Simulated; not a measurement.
All-electron atom: the berkelium ion Bk45+ in [Kr] 4d10 4f6. Method: scalar-relativistic Kohn-Sham, PBEsol, spin-polarised, spherical densities, finite nucleus; open shells are filled with parallel spins first (spin-orbit coupling, left out, can overturn this in heavy ions); Fermi nuclear charge, rms radius 5.82 fm (estimated from 0.836 A^(1/3) + 0.57 fm); computed with a radial shooting solver on a logarithmic mesh with Libxc functionals.

X-ray form factor f0, the Fourier transform of the density (f0(0) = 52):

| sin(theta)/lambda (1/angstrom) | f0 (electrons) |
|---|---|
| 0.05 | 51.948 |
| 0.1 | 51.792 |
| 0.15 | 51.535 |
| 0.2 | 51.177 |
| 0.25 | 50.723 |
| 0.3 | 50.175 |
| 0.4 | 48.821 |
| 0.5 | 47.161 |
| 0.6 | 45.246 |
| 0.8 | 40.891 |
| 1 | 36.232 |
| 1.25 | 30.614 |
| 1.5 | 25.745 |
| 2 | 18.989 |

The run behind this took 0.22 s on one thread (processor not recorded).
